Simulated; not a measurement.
Rh(trop)3 (C₂₁H₁₅O₆Rh). Total charge 0; triplet. Geometry r2SCAN-D4/def2-SVP; atoms count from 1.

| atom | x (Å) | y (Å) | z (Å) |
| --- | --- | --- | --- |
| Rh1 | 0.008 | 0.008 | 0.007 |
| O2 | 0.325 | 1.959 | -0.085 |
| C3 | 1.006 | 2.387 | 0.953 |
| C4 | 1.272 | 3.830 | 0.958 |
| C5 | 1.957 | 4.555 | 1.898 |
| C6 | 2.585 | 4.124 | 3.103 |
| C7 | 2.657 | 2.805 | 3.641 |
| C8 | 2.154 | 1.629 | 3.149 |
| C9 | 1.389 | 1.425 | 1.914 |
| O10 | 1.025 | 0.182 | 1.695 |
| H11 | 0.852 | 4.344 | 0.090 |
| H12 | 2.038 | 5.629 | 1.694 |
| H13 | 3.073 | 4.906 | 3.692 |
| H14 | 3.197 | 2.724 | 4.592 |
| H15 | 2.318 | 0.704 | 3.708 |
| O16 | -0.920 | -0.100 | -1.773 |
| C17 | -0.113 | -0.258 | -2.767 |
| C18 | -0.667 | -0.348 | -4.065 |
| C19 | -0.052 | -0.509 | -5.303 |
| C20 | 1.305 | -0.631 | -5.620 |
| C21 | 2.380 | -0.622 | -4.725 |
| C22 | 2.385 | -0.495 | -3.338 |
| C23 | 1.317 | -0.340 | -2.427 |
| O24 | 1.604 | -0.266 | -1.169 |
| H25 | -1.759 | -0.273 | -4.056 |
| H26 | -0.741 | -0.542 | -6.155 |
| H27 | 1.552 | -0.747 | -6.679 |
| H28 | 3.372 | -0.729 | -5.177 |
| H29 | 3.359 | -0.519 | -2.838 |
| O30 | -1.687 | 0.124 | 1.063 |
| C31 | -2.172 | -1.026 | 1.399 |
| C32 | -3.349 | -1.043 | 2.178 |
| C33 | -4.097 | -2.113 | 2.665 |
| C34 | -3.893 | -3.488 | 2.519 |
| C35 | -2.850 | -4.113 | 1.827 |
| C36 | -1.781 | -3.555 | 1.131 |
| C37 | -1.428 | -2.202 | 0.918 |
| O38 | -0.366 | -1.954 | 0.230 |
| H39 | -3.705 | -0.036 | 2.417 |
| H40 | -4.978 | -1.825 | 3.249 |
| H41 | -4.626 | -4.145 | 2.997 |
| H42 | -2.870 | -5.209 | 1.831 |
| H43 | -1.076 | -4.247 | 0.661 |

In the def2 sets Rh takes a core potential; there is no spin–orbit coupling. Single mean-field runs in def2-TZVP are fitted with def2-universal-jkfit. At PBE0-D4/def2-TZVP a singlet of charge 0 lies 1.89 eV below the triplet, each at its own geometry.

Question: Estimate the Mulliken populations of the heavy atoms from the PBE0/def2-TZVP orbitals of the program.

Answer: 
```
atom  charge (e)  spin (α − β)  d electrons
 Rh1        0.69          0.08         7.24
  O2       -0.39          0.29            –
  C3        0.33          0.19            –
  C4       -0.25          0.40            –
  C5       -0.10         -0.19            –
  C6       -0.14          0.61            –
  C7       -0.10         -0.19            –
  C8       -0.25          0.40            –
  C9        0.33          0.19            –
 O10       -0.39          0.29            –
 O16       -0.42          0.00            –
 C17        0.36          0.00            –
 C18       -0.25          0.00            –
 C19       -0.05          0.00            –
 C20       -0.16          0.00            –
 C21       -0.05          0.00            –
 C22       -0.25          0.00            –
 C23        0.37          0.00            –
 O24       -0.42          0.01            –
 O30       -0.42          0.01            –
 C31        0.37          0.00            –
 C32       -0.25          0.00            –
 C33       -0.05          0.00            –
 C34       -0.16          0.00            –
 C35       -0.05          0.00            –
 C36       -0.25          0.00            –
 C37        0.36          0.00            –
 O38       -0.42          0.00            –
```
Mulliken values depend strongly on the basis.

Question: Where does the spin sit?

Answer: Summed by element: Rh 0.08, O 0.58, C 1.41, H -0.07, of 2 unpaired in all. Largest on single atoms: C6 0.61, C8 0.40, C4 0.40.

Question: And the Mayer bond orders between heavy atoms (over 0.3)?

Answer: Rh1–O2 0.58 (1.98 Å); Rh1–O10 0.58 (1.98 Å); Rh1–O16 0.53 (2.01 Å); Rh1–O24 0.54 (2.00 Å); Rh1–O30 0.54 (2.00 Å); Rh1–O38 0.53 (2.01 Å); O2–C3 1.16 (1.31 Å); C3–C4 1.08 (1.47 Å); C3–C9 1.33 (1.41 Å); C4–C5 1.66 (1.37 Å); C5–C6 1.25 (1.43 Å); C6–C7 1.25 (1.43 Å); C7–C8 1.66 (1.37 Å); C8–C9 1.08 (1.47 Å); C9–O10 1.16 (1.31 Å); O16–C17 1.21 (1.29 Å); C17–C18 1.39 (1.41 Å); C17–C23 1.07 (1.47 Å); C18–C19 1.46 (1.39 Å); C19–C20 1.42 (1.40 Å); C20–C21 1.42 (1.40 Å); C21–C22 1.45 (1.39 Å); C22–C23 1.39 (1.41 Å); C23–O24 1.19 (1.29 Å); O30–C31 1.19 (1.29 Å); C31–C32 1.39 (1.41 Å); C31–C37 1.07 (1.47 Å); C32–C33 1.45 (1.39 Å); C33–C34 1.42 (1.40 Å); C34–C35 1.41 (1.40 Å); C35–C36 1.46 (1.39 Å); C36–C37 1.39 (1.41 Å); C37–O38 1.21 (1.29 Å).
